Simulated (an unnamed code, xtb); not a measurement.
**Isomers of C3H10Sn in order of energy**

4 gas-phase structures of C3H10Sn, found in a search over its isomers (lower ones may exist). Each was relaxed with GFN2-xTB; where two conformers were screened, the lower at r2SCAN-D4/def2-SVP is listed:

A. `C[CH2][SnH2][CH3]`, a singlet
B. `CC[CH2][SnH3]`, a singlet
C. `C[CH](C)[SnH3]`, a singlet
D. `[CH3][SnH]([CH3])[CH3]`, a singlet

**Question.** Which do you expect lowest at r2SCAN-D4/def2-SVP, and how would the others follow?

**Answer.** Calculated order at r2SCAN-D4/def2-SVP: D (0.000), A (0.292), B (0.459), C (0.495) eV. Less than 1 kcal/mol parts B and C, so the order within that pair means little.

Energies above the lowest of each column, in eV; the last columns are at B3LYP-D3(BJ)/def2-SVP geometries (a dash: not run or not comparable):

```tsv
structure	GFN2-xTB	HF/STO-3G	r2SCAN-D4/def2-SVP	B3LYP-D3(BJ)/def2-SVP	CCSD(T)/def2-SVP + ΔMP2/def2-TZVPP
D	0.756	0.000	0.000	0.000	0.000
A	0.417	0.475	0.292	0.253	0.393
B	0.000	0.742	0.459	0.386	–
C	0.003	0.913	0.495	0.423	–
```

CCSD(T)/def2-SVP + ΔMP2/def2-TZVPP puts D lowest of those it was run on; GFN2-xTB picks B. Flexible structures stand in one conformer each, not always the lowest. Frequencies (B3LYP-D3(BJ)/def2-SVP) were run for A, D alone. The ΔMP2 step shifts differences by up to 0.162 eV, which makes them less sure. Atoms past krypton carry core potentials in the def2 sets, without spin–orbit terms. ΔMP2 is the change of the MP2 energy from the smaller to the larger basis.

Over these structures GFN2-xTB departs from r2SCAN-D4/def2-SVP by 0.458 eV on average once a common shift is removed. The r2SCAN-D4/def2-SVP energy: about 2 s on a shared host (unnamed code).

Hardware for the timed runs behind this: 2 threads of Arm Neoverse V2. The machines were shared with other jobs. The unnamed code was a development build.
